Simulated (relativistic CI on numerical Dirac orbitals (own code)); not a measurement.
## Og VII: computed level list

Calculated at this level of theory: Dirac-Coulomb-Breit CI, KLI orbitals optimised for each configuration, model QED (radiative potential, 1s self-energy scaled to tabulated hydrogen-like ionisation energies up to Z = 110 and extrapolated), unscaled Slater integrals (own radial code, finite nucleus).

Configurations in the expansion (outside the closed core [Rn] 5f14): 6d10.7s2, 6d10.7s.7p, 6d10.7s.7d, 6d9.7s2.6f, 6d9.7s2.7p, 6d10.7s.7f, 6d10.7s.6f, 6d10.7s.8s, 6d9.7s2.6g, 6d10.7s.8p, 6d10.7p.7d, 6d9.7s2.8s, 6d9.7s2.7d, 6d10.7s.9s, 6d10.7s.8d, 6d10.7s.5g, 6d9.7s2.8p, 6d10.6f.8s, 6d10.6f.7d, 6d10.7s.9p, 6d10.7p2, 6d9.6f.7p2, 6d9.7p3, 6d10.6f2, 6d9.6f3, 6d9.6f2.7p, 6d10.7d2, 6d9.6f.7d2, 6d9.7p.7d2, 6d10.6f.7p, 6d10.5g2, 6d9.5g2.6f, 6d9.5g2.7p. Double excitations out of closed p, d and f shells are left out; levels of such configurations are missing from the list, as are those of other unlisted configurations, and high levels can miss mixing partners. These lack a partner that the ground configuration has and come out too high: 6d9.7s2.6g, 6d9.7s2.8s, 6d9.7s2.7d, 6d9.7s2.8p.

| No. | Configuration | Term | J | E (eV) | % | Lifetime (s) | jj configuration (%) |
| --- | --- | --- | --- | --- | --- | --- | --- |
| 1 | 6d10.7s2 | 1S | 0 | 0.0000 | 99 |  | closed (99) |
| 2 | 6d10.7s.7p | 3P° | 0 | 11.8328 | 99 |  | 7s 7p1/2 (99) |
| 3 | 6d10.7s.7p | 3P° | 1 | 13.0878 | 73 | 1.86e-09 | 7s 7p1/2 (97) |
| 4 | 6d9.7s2.7p | 3P° | 2 | 22.5114 | 52 | 2.37e-03 | 6d5/2^5 7p1/2 (96) |
| 5 | 6d9.7s2.7p | 3F° | 3 | 23.1745 | 46 | 3.68e-03 | 6d5/2^5 7p1/2 (99) |
| 6 | 6d10.7s.7p | 3P° | 2 | 27.9558 | 93 | 3.73e-05 | 7s 7p3/2 (93) |
| 7 | 6d10.7s.7p | 1P° | 1 | 29.2808 | 60 | 1.05e-10 | 7s 7p3/2 (84) |
| 8 | 6d9.7s2.7p | 3F° | 2 | 29.3713 | 74 | 1.93e-04 | 6d3/2^3 6d5/2^6 7p1/2 (97) |
| 9 | 6d10.7p2 | 3P | 0 | 31.1674 | 71 | 9.92e-11 | 7p1/2^2 (99) |
| 10 | 6d9.7s2.7p | 3D° | 1 | 31.2116 | 43 | 5.80e-11 | 6d3/2^3 6d5/2^6 7p1/2 (83) |
| 11 | 6d9.7s2.7p | 3F° | 4 | 38.5050 | 92 | 4.04e-05 | 6d5/2^5 7p3/2 (92) |
| 12 | 6d9.7s2.7p | 1D° | 2 | 39.3105 | 49 | 3.21e-05 | 6d5/2^5 7p3/2 (97) |
| 13 | 6d9.7s2.7p | 1P° | 1 | 39.5510 | 60 | 3.85e-11 | 6d5/2^5 7p3/2 (95) |
| 14 | 6d9.7s2.7p | 3D° | 3 | 39.8912 | 71 | 2.85e-05 | 6d5/2^5 7p3/2 (98) |
| 15 | 6d10.7s.6f | 3F° | 3 | 42.0073 | 94 | 5.53e-06 | 7s 6f5/2 (58) |
| 16 | 6d10.7s.6f | 3F° | 2 | 42.0466 | 96 | 3.16e-06 | 7s 6f5/2 (96) |
| 17 | 6d10.7s.6f | 3F° | 4 | 42.5080 | 91 | 5.26e-05 | 7s 6f7/2 (91) |
| 18 | 6d10.7s.6f | 1F° | 3 | 43.6452 | 98 | 1.08e-05 | 7s 6f7/2 (60) |
| 19 | 6d10.7p2 | 1D | 2 | 44.3934 | 49 | 1.45e-10 | 7p1/2 7p3/2 (71) |
| 20 | 6d10.7p2 | 3P | 1 | 44.5833 | 83 | 2.86e-11 | 7p1/2 7p3/2 (83) |
| 21 | 6d9.7s2.7p | 3P° | 0 | 44.9422 | 98 | 2.83e-05 | 6d3/2^3 6d5/2^6 7p3/2 (98) |
| 22 | 6d9.7s2.7p | 3D° | 1 | 45.9508 | 47 | 2.19e-10 | 6d3/2^3 6d5/2^6 7p3/2 (97) |
| 23 | 6d10.7s.7d | 3D | 1 | 46.0053 | 90 | 3.08e-11 | 7s 7d3/2 (90) |
| 24 | 6d9.7s2.7p | 3F° | 3 | 46.0259 | 50 | 1.55e-05 | 6d3/2^3 6d5/2^6 7p3/2 (96) |
| 25 | 6d10.7s.7d | 3D | 2 | 46.1418 | 83 | 2.73e-11 | 7s 7d3/2 (86) |
| 26 | 6d10.7s.8s | 3S | 1 | 46.4107 | 76 | 6.35e-11 | 7s 8s (76) |
| 27 | 6d9.7s2.7p | 3D° | 2 | 46.5310 | 53 | 1.20e-05 | 6d3/2^3 6d5/2^6 7p3/2 (98) |
| 28 | 6d10.7s.8s | 1S | 0 | 46.9848 | 99 | 6.53e-11 | 7s 8s (99) |
| 29 | 6d10.7s.7d | 3D | 3 | 47.3627 | 99 | 6.73e-11 | 7s 7d5/2 (99) |
| 30 | 6d10.7s.7d | 1D | 2 | 48.5951 | 57 | 3.77e-11 | 7s 7d5/2 (70) |
| 31 | 6d9.7s2.6f | 3P° | 0 | 51.0275 | 76 |  | 6d5/2^5 6f5/2 (76) |
| 32 | 6d9.7s2.6f | 3P° | 1 | 51.4086 | 43 |  | 7s 8p1/2 (48) |
| 33 | 6d10.7s.8p | 3P° | 0 | 51.8529 | 78 | 8.04e-10 | 7s 8p1/2 (78) |
| 34 | 6d9.7s2.6f | 3P° | 1 | 51.9935 | 38 |  | 7s 8p1/2 (50) |
| 35 | 6d9.7s2.6f | 3P° | 2 | 52.4693 | 53 |  | 6d5/2^5 6f7/2 (62) |
| 36 | 6d9.7s2.6f | 3H° | 6 | 52.6623 | 99 |  | 6d5/2^5 6f7/2 (99) |
| 37 | 6d9.7s2.6f | 3H° | 5 | 52.7959 | 56 |  | 6d5/2^5 6f5/2 (98) |
| 38 | 6d9.7s2.6f | 1D° | 2 | 53.4401 | 42 |  | 6d5/2^5 6f5/2 (64) |
| 39 | 6d9.7s2.6f | 3F° | 3 | 53.5248 | 48 |  | 6d5/2^5 6f5/2 (67) |
| 40 | 6d9.7s2.6f | 3G° | 4 | 53.7990 | 44 |  | 6d5/2^5 6f5/2 (80) |
| 41 | 6d9.7s2.6f | 1G° | 4 | 53.9790 | 48 |  | 6d5/2^5 6f7/2 (80) |
| 42 | 6d9.7s2.6f | 3G° | 5 | 54.2258 | 80 |  | 6d5/2^5 6f7/2 (98) |
| 43 | 6d9.7s2.6f | 1F° | 3 | 54.6166 | 49 |  | 6d5/2^5 6f7/2 (67) |
| 44 | 6d9.7s2.6f | 3D° | 1 | 56.0990 | 62 |  | 6d5/2^5 6f7/2 (46) |
| 45 | 6d9.7s2.7d | 3S | 1 | 56.4395 | 50 | 2.88e-11 | 6d5/2^5 7d3/2 (93) |

Energies count from the lowest computed level; ° marks odd parity; lifetimes are radiative, by E1, M1, E2 decay to levels of this space only; some are left blank where a channel outside the calculation adds to the decay or the decay crosses a small, uncertain gap. Filled j subshells are mostly left out of the jj labels.

The mean weight of the leading LS term, summed over parents, in these 45 levels is 69 %, and that of the leading jj configuration (from the same eigenvectors) 84 %, so jj coupling describes them better and the LS labels are nominal.

At this charge configurations can still be misplaced by up to about 7 % of their energy. Levels and lines within the n = 5 or 6 shells can be off by up to 10 % or somewhat more, and those that change n by about 2 %, since core polarisation is missing.

LS names give the leading component of a level, which can be under half, so a name can repeat, a term be missing and a line seem to break the LS rules.

Timing: the calculation behind this took 11 s of wall time on one thread of Intel Xeon 6975P-C (Granite Rapids). The host was shared, so the time is rough.
